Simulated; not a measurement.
Results of a calculation; reference values are marked as such.
Q: Species: the radium ion Ra4+. Configuration: [Hg] 6p4. Level of theory: scalar-relativistic Kohn-Sham, LDA (Slater exchange, Perdew-Wang correlation), spin-polarised, spherical densities, finite nucleus; open shells are filled with parallel spins first (spin-orbit coupling, left out, can overturn this in heavy ions); Fermi nuclear charge, rms radius 5.7211 fm (a radial shooting solver on a logarithmic mesh with Libxc functionals). Some entries of the table are withheld. Estimate them.

orbital  occ.  eigenvalue (eV)  r(max) (bohr)
1s up       1        -104080.0       0.008793
1s down     1        -104079.9       0.008793
2s up       1        -19162.43        0.05170
2s down     1        -19162.39        0.05170
2p up       3        -16168.23        0.04365
2p down     3        -16168.17        0.04365
3s up       1        -4781.784         0.1460
3s down     1        -4781.735         0.1460
3p up       3        -3940.199         0.1476
3p down     3        -3940.145         0.1476
3d up       5        -3156.009         0.1204
3d down     5        -3155.959         0.1204
4s up       1        -1200.768         0.3261
4s down     1        -1200.692         0.3261
4p up       3        -925.1778         0.3465
4p down     3        -925.0960         0.3465
4d up       5        -629.9885         0.3503
4d down     5        -629.8995         0.3503
4f up       7        -310.7078         0.3075
4f down     7        -310.6144         0.3075
5s up       1        -279.9018         0.6881
5s down     1        -279.7041         0.6881
5p up       3        -197.1694         0.7644
5p down     3        -196.9457         0.7645
5d up       5        -106.6172         0.8806
5d down     5        -106.2348         0.8800
6s up       1              (1)          1.499
6s down     1              (2)          1.492
6p up       3         -50.8773          1.770
6p down     1         -49.4485          1.766

A: 
(1) 6s up eigenvalue (eV): -70.9886
(2) 6s down eigenvalue (eV): -69.6865

Cost: the calculation behind this took 0.36 s (wall time) on one thread (processor not recorded).
